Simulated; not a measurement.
A set of 12 reactions (ligand exchange), with CCSD(T)/CBS values in kJ/mol:

| reaction | ΔE |
| --- | --- |
| `OBCB[SiH3]` + H–F → `OBF` + `CB[SiH3]` | -127.0 |
| `B[SiH2]CC` + `OCO[SiH3]` → `BOCO[SiH3]` + `CC[SiH3]` | -173.0 |
| `C[SiH2]O[SiH2]O` + H–F → `C[SiH2]O[SiH2]F` + H₂O | -44.7 |
| `[CH3][AlH][SiH2][GaH2]` + HCl → `[CH3][AlH][Cl]` + `[SiH3][GaH2]` | -151.7 |
| `CB[SiH](C)N` + H₂S → `C[SiH](N)S` + `BC` | -94.6 |
| `FCB[O][GaH2]` + `[SiH3][SiH2]S` → `[SiH3][SiH2][S][GaH2]` + `OBCF` | 7.1 |
| `OC(O)([SiH3])[SiH3]` + `NBS` → `[SiH3]NBS` + `OC(O)[SiH3]` | -76.7 |
| `B[SiH2]CC` + CH₃SH → `CC[SiH2]SC` + BH₃ | -82.4 |
| `[CH3][AlH][SiH2][GaH2]` + `N[AsH2]` → `N[AsH][GaH2]` + `[CH3][AlH][SiH3]` | -17.7 |
| `C=COC[SiH3]` + `C=C(O)Cl` → `C=C(Cl)O[SiH3]` + `C=COC` | -105.4 |
| `C[SiH2]O[SiH2]O` + `O[SiH2][SiH3]` → `O[SiH2]O[SiH2][SiH3]` + `C[SiH2]O` | 0.5 |
| `OC(O)([SiH3])[SiH3]` + `N[SiH](O)[SiH3]` → `N[SiH]([SiH3])O[SiH3]` + `OC(O)[SiH3]` | -137.5 |

Isolated molecules relaxed with PBE0-D4/def2-TZVP; ΔE leaves out vibrations. CBS: MP2 limit from def2 TZ/QZ plus the TZ coupled-cluster correction, frozen cores. This one scheme is used for every species. Functionals use def2-TZVPP. B3LYP here is the variant with VWN-RPA as its local correlation; programs differ in this. For As, Ga outer-core shells are correlated without core-valence functions, which leaves a few kJ/mol of doubt a bond. Scalar relativity is left out up to krypton. One conformer a species, not always the lowest. Close contacts that the SMILES don't draw, and that count in the energies: Ga···F 2.18 Å in `FCB[O][GaH2]`.

(1) Give the mean, mean absolute and largest difference (level minus CCSD(T)/CBS, kJ/mol) for: r2SCAN-D4, PBE0-D4, B3LYP-D4, ωB97X-V, B2PLYP, r2SCAN, PBE0, B3LYP, MP2/def2-TZVPP, SCS-MP2/def2-TZVPP, CCSD/def2-TZVPP, SCS-MP2/def2-QZVPP, MP2/CBS(def2), CCSD/CBS(def2). (An estimate is asked.)

The largest T1 diagnostic in the set is 0.014, for `FCB[O][GaH2]` (customary mark 0.02).

CCSD(T)/CBS is a level of theory with its own doubt, and the functionals carry their triple-zeta basis error, so these figures describe this set and don't rank the functionals.

## Answers

(1) The calculation gave: 
| level | mean | mean absolute | largest |
| --- | --- | --- | --- |
| r2SCAN-D4 | 1.1 | 2.7 | -8.6 |
| PBE0-D4 | 3.9 | 5.7 | 11.3 |
| B3LYP-D4 | -1.4 | 2.4 | -10.3 |
| ωB97X-V | 0.4 | 2.5 | -8.1 |
| B2PLYP | -2.9 | 4.5 | -13.4 |
| r2SCAN | 1.0 | 3.1 | -10.2 |
| PBE0 | 3.5 | 5.7 | 11.6 |
| B3LYP | -2.0 | 4.9 | -18.3 |
| MP2/def2-TZVPP | -3.0 | 4.3 | -9.8 |
| SCS-MP2/def2-TZVPP | -3.9 | 5.6 | 9.5 |
| CCSD/def2-TZVPP | -0.3 | 3.4 | 8.2 |
| SCS-MP2/def2-QZVPP | -4.6 | 5.6 | -10.8 |
| MP2/CBS(def2) | -4.1 | 4.9 | -13.1 |
| CCSD/CBS(def2) | -1.4 | 2.0 | -5.2 |

Wall-clock times of runs on species here (2 to 15 atoms): PBE0-D4/def2-TZVPP single point (42 runs), 0.15 to 6 s each on 2 to 4 threads, plus one NVIDIA H100 GPU for 2 of the runs; wB97X-V/def2-TZVPP single point (42 runs), 0.4 to 15 s each on 2 to 4 threads, plus one NVIDIA H100 GPU for 2 of the runs; MP2/def2-QZVPP single point (33 runs), 4 to 42 s each on 2 to 4 threads, plus one NVIDIA H100 GPU for 2 of the runs; PBE0-D4/def2-TZVP vibrational analysis (36 runs), 0.8 s to 4.7 min each on 2 to 4 threads. They ran on various AMD EPYC, Arm Neoverse and Intel Xeon processors (where recorded). Some hosts and some GPUs were shared, so the times are rough. The program was a development build.
